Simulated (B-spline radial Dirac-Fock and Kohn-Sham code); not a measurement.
# Internal conversion coefficients of Lv at 20 keV

Z = 116 (livermorium), transition energy 20 keV. Method: a Dirac-Hartree-Slater potential of the neutral atom with a Latter tail (no hole, which puts coefficients of high multipoles low close above an edge), finite nucleus with surface currents. Computed with an atomic code on a B-spline grid. The K shell is not open to conversion at this energy. Subshells that would emit electrons below 1 keV are left out.

Input of the calculation (task.json; shells as n, l, electrons):

```json
{"items": [{
  "Z": 116,
  "q": 0,
  "cfg": [[1, 0, 2], [2, 0, 2], [2, 1, 6], [3, 0, 2], [3, 1, 6], [3, 2, 10], [4, 0, 2], [4, 1, 6], [4, 2, 10], [4, 3, 14], [5, 0, 2], [5, 1, 6], [5, 2, 10], [5, 3, 14], [6, 0, 2], [6, 1, 6], [6, 2, 10], [7, 0, 2], [7, 1, 4]],
  "A": 293,
  "rrms": 6.1226,
  "do": "conversion",
  "gamma": [20],
  "edges": {"M1": 11917.23, "M2": 11438.53, "M3": 8162.5, "M4": 7357.56, "M5": 6823.76, "N1": 3491.41, "N2": 3244.65, "N3": 2295.97, "N4": 1899.32, "N5": 1751.93, "N6": 1231.78, "N7": 1187.6, "O1": 953.02, "O2": 838.08, "O3": 557.7, "O4": 386.5, "O5": 347.62, "O6": 141.98, "O7": 133.03, "P1": 198.6, "P2": 154.01, "P3": 88.55}
}]}
```

Run with: `python xray2_run.py task.json out`

```
subshell  electron energy (keV)     E2        E4       M1        M4        M5
      M1                   8.08   1020    470000     1170  2.38e+08  3.54e+09
      M2                   8.56  31200  1.61e+08      270  2.81e+06  3.37e+07
      M3                  11.84  23500  7.80e+07     2.19  1.30e+10  7.56e+11
      M4                  12.64    460  6.35e+08    0.407  8.94e+07  4.69e+09
      M5                  13.18    120  7.08e+08    0.172  5.63e+09  1.53e+12
      N1                  16.51    381    799000      346  1.61e+08  5.09e+09
      N2                  16.76   9570  1.01e+08     81.1  3.64e+06  1.04e+08
      N3                  17.70   7300  3.58e+07    0.660  5.00e+09  3.96e+11
      N4                  18.10    164  2.57e+08    0.132  4.63e+07  3.45e+09
      N5                  18.25   38.0  2.84e+08   0.0552  2.22e+09  6.89e+11
      N6                  18.77   1.89    945000  0.00538  5.55e+06  1.44e+09
      N7                  18.81   1.99  5.04e+06  0.00373  6.54e+06  2.54e+10
   total                         80400  2.51e+09     2040  2.92e+10  3.83e+12
```

Q: For a pure E2 transition, what fraction of decays emits a photon?

A: 1/(1 + α) = 1.24e-05 with the total α = 80400; the total includes the outer subshells that are not listed.
